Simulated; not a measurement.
Reactions of CH7BFGaSi, SMILES `B[CH]([GaH2])[SiH2]F`.

Gas-phase electronic energies from the program, PBE0-D4/def2-TZVP geometries. CCSD(T)/CBS adds triple-zeta CCSD(T) − MP2 to the extrapolated MP2 energy (def2 sets, frozen cores). This one scheme is used for every species, atoms too. Open shells (•) are unrestricted, without spin–orbit coupling. Spin–orbit coupling would lower the free atoms: a little for B, C, F, Si; clearly for Ga. For Br, Ga outer-core shells are correlated without core-valence functions, so the limit isn't a true one: a few kJ/mol of doubt a bond, and 10 to 20 or more in all where bonds break to atoms. Scalar relativity is left out up to krypton. One conformer a species, not always the lowest. Close contacts that the SMILES don't draw, and that count in the energies: O···Ga 2.13 Å in `B[CH]([GaH2])CO`.

(1) Order these by ΔE at CCSD(T)/CBS, lowest first. (Best estimate.)
A. `B[CH]([GaH2])[SiH2]F` + HBr → `[GaH2][Br]` + `BC[SiH2]F`
B. `B[CH]([GaH2])[SiH2]F` → `F[CH]([GaH2])B[SiH3]`
C. `B[CH]([GaH2])[SiH2]F` → B• + C• + F• + Ga• + 7 H• + Si•
D. `B[CH]([GaH2])[SiH2]F` + `COCCO` → `COC[SiH2]F` + `B[CH]([GaH2])CO`
E. `B[CH]([GaH2])[SiH2]F` + PH₃ → `F[SiH2]P` + `B[CH2][GaH2]`
F. `B[CH]([GaH2])[SiH2]F` + `FCF` → `F[CH](F)[GaH2]` + `BC[SiH2]F`
G. `B[CH]([GaH2])[SiH2]F` + `BC(=C)S` → `BC(=C)S[SiH2]F` + `B[CH2][GaH2]`
H. `B[CH]([GaH2])[SiH2]F` + `CBO` → `CBO[SiH2]F` + `B[CH2][GaH2]`

Largest T1 diagnostic: 0.014, for `F[CH]([GaH2])B[SiH3]`.

Answers

(1) A (-103.4 kJ/mol), H (-74.6 kJ/mol), G (-29.9 kJ/mol), E (+13.1 kJ/mol), D (+23.3 kJ/mol), F (+79.8 kJ/mol), B (+264.0 kJ/mol), C (+4001.2 kJ/mol).

Wall times of runs on species here (2 to 13 atoms): PBE0-D4/def2-TZVP relaxation (17 runs), 2.4 to 92 s each on 2 to 4 threads, plus one NVIDIA H100 GPU for 2 of the runs; PBE0-D4/def2-TZVP vibrational analysis (11 runs), 3.5 s to 4 min each on 2 to 4 threads. They ran on various AMD EPYC, Arm Neoverse and Intel Xeon processors (where recorded). Some hosts and some GPUs were shared, and the program was a development build.
